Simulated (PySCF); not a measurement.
Gas-phase reaction: 2 CF3Br + F2 ⇌ 2 BrF + 2 CF3

Computed with PySCF and rigid-rotor harmonic-oscillator thermochemistry at 1 bar. † marks an energy on the PBE0/def2-TZVP geometry and frequencies. MP2 freezes the core. Open shells (unrestricted): CF3 (multiplicity 2); the rest are closed-shell singlets. Br: all electrons, no relativistic terms. MP2 isn't extrapolated to the basis-set limit.

ωB97X-V/def2-TZVP† gives ΔH°(298 K) = 247 kJ.

Task: What do r2SCAN/def2-TZVP†, MP2/def2-TZVPP†, M06-2X/def2-TZVP† give?

Result: r2SCAN/def2-TZVP†: 235 kJ; MP2/def2-TZVPP†: 266 kJ; M06-2X/def2-TZVP†: 241 kJ. For scale, ΔH°(298 K) is 247 kJ at this level, 259 kJ at ωB97M-V/def2-TZVP†, and runs from 93 to 310 kJ over the 20 levels computed.
